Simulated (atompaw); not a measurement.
# Building the PAW (atompaw) potential for lanthanum (La) (PBE, scalar-relativistic).

atompaw 4.2.0.5 was run on this input:

```
La 57
GGA-PBE scalarrelativistic loggrid 2001 logderivrange -5 5 251
6 6 5 4 0 0
6 0 1
6 1 0
5 2 1
4 3 0
0 0 0
c
c
c
c
v
v
c
c
c
v
v
c
c
v
v
3
3.00 2.50 2.90 2.85
n
n
y
3.55
n
y
0.4
n
custom rrkj vanderbiltortho besselshape
bessel
2.80
3.00
2.70
3.00
2.75
2.75
1.90
1.90
PWSCFOUT
UPFDX 0.0125d0 UPFXMIN -7.d0 UPFZMESH 57.d0
END
```

Command:

```bash
atompaw < La.input > La.log
```

Output (summary file):

```
Completed calculations for La (AE)

 Exchange-correlation type: GGA, Perdew-Burke-Ernzerhof

 Radial integration grid is logarithmic
 r0 =   1.1779470E-04 h =   6.7142977E-03   n =      2001 rmax =   8.0000000E+01

 Scalar relativistic calculation

 AEatom converged in  36 iterations
   nz     =  57.00
   delta  =       1.846343594090E-14

 All Electron Orbital energies:
  n  l      occupancy      energy
  1  0      2.0000000E+00 -2.8486951E+03
  2  0      2.0000000E+00 -4.5384462E+02
  3  0      2.0000000E+00 -9.7411091E+01
  4  0      2.0000000E+00 -2.0014906E+01
  5  0      2.0000000E+00 -3.2885375E+00
  6  0      1.0000000E+00 -6.1324715E-01
  2  1      6.0000000E+00 -4.0679117E+02
  3  1      6.0000000E+00 -8.2387929E+01
  4  1      6.0000000E+00 -1.5130007E+01
  5  1      6.0000000E+00 -2.0727541E+00
  6  1      0.0000000E+00 -3.9689621E-01
  3  2      1.0000000E+01 -6.0810732E+01
  4  2      1.0000000E+01 -8.0627775E+00
  5  2      1.0000000E+00 -6.2539854E-01
  4  3      0.0000000E+00 -7.4719661E-01

 Total energy
   Total                    :   -16986.13227985324193

 ---
 Completed calculations for La (SC)

 Exchange-correlation type: GGA, Perdew-Burke-Ernzerhof

 Radial integration grid is logarithmic
 r0 =   1.1779470E-04 h =   6.7142977E-03   n =      2001 rmax =   8.0000000E+01

 Scalar relativistic calculation

 SCatom converged in   4 iterations
   nz     =  57.00
   delta  =       9.678537592564E-17

 Valence Electron Orbital energies:
  n  l      occupancy      energy
   5  0      2.0000000E+00 -3.2885375E+00
   6  0      1.0000000E+00 -6.1324715E-01
   5  1      6.0000000E+00 -2.0727541E+00
   6  1      0.0000000E+00 -3.9689621E-01
   5  2      1.0000000E+00 -6.2539854E-01
   4  3      0.0000000E+00 -7.4719661E-01

 Total energy
   Total                    :   -16986.13227982420722
   Valence                  :     -457.43047279543748

 PAW parameters:
       lmax =            3
         rc =    3.0002549468383508
        irc =         1512
   rc_shape =    2.5027832826301206
    rc_vloc =    2.9011999821506667
    rc_core =    2.8624997857512158
   Vloc: truncated form - Vps(r)=A.sin(qr)/r for r<rc
   Projector type: RRKJ pseudization + Vanderbilt ortho.
   Bessel compensation charge shape zeroed at   2.5028E+00

 Number of basis functions     8
 No.   n  nodes  l      Energy         Cp coeff         Occ
  1    5    4    0   -0.3288537E+01 -0.3424095E+00  0.2000000E+01
  2    6    5    0   -0.6132472E+00 -0.2620025E+01  0.1000000E+01
  3    5    3    1   -0.2072754E+01 -0.1270439E+01  0.6000000E+01
  4    6    4    1   -0.3968962E+00 -0.2932317E+01  0.0000000E+00
  5    5    2    2   -0.6253985E+00  0.1334289E+01  0.1000000E+01
  6  999    3    2    0.3550000E+01  0.2229357E+01  0.0000000E+00
  7    4    0    3   -0.7471966E+00 -0.8139285E+00  0.0000000E+00
  8  999    1    3    0.4000000E+00 -0.4055146E+00  0.0000000E+00

 Eigenvalues of overlap operator (in the basis of projectors):
    1        8.26698965E-02
    2        1.17801880E-01
    3        1.26194344E+00
    4        1.72026245E+00
    5        4.12106708E+00
    6        8.16388729E+00
    7        1.76151455E+01
    8        2.20080943E+01

 Orbital leakage outside PAW augmentation regions
   orb  is_core?  %out_of_sphere
   1 0    T           0.00
   2 0    T           0.00
   3 0    T          -0.00
   4 0    T           0.00
   5 0    F           1.13
   6 0    F          80.39
   2 1    T           0.00
   3 1    T           0.00
   4 1    T           0.00
   5 1    F           4.38
   6 1    F          92.11
   3 2    T           0.00
   4 2    T           0.00
   5 2    F          35.25
   4 3    F           2.11

 Summary of PAW energies
   Total valence energy     :   -457.43071761784353
   Smooth energy            :     50.95565683782277
   One center               :   -508.38637445566627
   Smooth kinetic           :     17.68688254171230
   Vloc energy              :     27.73123696515647
   Smooth exch-corr         :     -9.99534302996499
   One-center xc            :   -395.90023230712342
```

The run took about 16 s on one core of a shared server CPU.
